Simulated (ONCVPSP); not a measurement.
# Configuration tests for Cf (ONCV)

```json
{"Element": "Cf", "Generator": "ONCVPSP 4.0.1", "Type": "optimised norm-conserving Vanderbilt (ONCV)", "Functional": "PBEsol", "Relativity": "scalar-relativistic", "Frozen core": "[Xe] 4f14 5d10", "Valence charge": "20", "Reference configuration": "5f10 6s2 6p6 7s1.5 (charge +0.5)", "Partial waves": "6s+7s: rc 2.55 bohr, ncon 4, nbas 7, qcut 6 1/bohr, 2 projectors; 6p: rc 2.70 bohr, ncon 3, nbas 7, qcut 5.8 1/bohr, 1 projector; d scattering state at 0.02 Ha: rc 2.40 bohr, ncon 4, nbas 9, qcut 3.7 1/bohr, 1 projector; 5f: rc 1.20 bohr, ncon 5, nbas 9, qcut 17 1/bohr, 3 projectors, debl 2 Ha", "Local potential": "polynomial inside 1.10 bohr (lpopt 5, dvloc0 0 Ha)", "Core correction": "none"}
```

In the d channel the program set the typed energies aside and used 0.050 Ha.

Energies are relative to the spin-unpolarised reference configuration 5f10 6s2 6p6 7s1.5; without spin polarisation the order of configurations can differ from experiment. Not all tests gave a result: 1 of 4 tests not solved or not reliable.

| valence configuration | charge | ΔE all-electron (eV) | error AE − PS (meV) |
| --- | --- | --- | --- |
| 5f10 6s2 6p6 7s2 | 0 | -2.640 | +2.1 |
| 5f10 6s2 6p6 7s1 | +1 | 3.977 | -3.0 |
| 5f10 6s2 6p6 7s0 | +2 | 16.219 | -11 |

Levels in the configuration 5f10 6s2 6p6 7s1:

```json
{"level": "5f", "all-electron (eV)": "-10.725", "pseudo (eV)": "-10.726"}
{"level": "6s", "all-electron (eV)": "-63.064", "pseudo (eV)": "-63.057"}
{"level": "6p", "all-electron (eV)": "-30.868", "pseudo (eV)": "-30.864"}
{"level": "7s", "all-electron (eV)": "-9.346", "pseudo (eV)": "-9.346"}
```

Note: ghosts flagged at negative energy: s at -205.6 eV, p at -97.3 eV (a further GHOST(-) flag falls on a real empty level of the atom); GHOST(+) flagged for d at 6.8 eV. A true bound ghost makes a file unfit for plane-wave use.

Run time: the ONCVPSP run behind this took 5.1 s of wall time on one thread (processor not recorded).
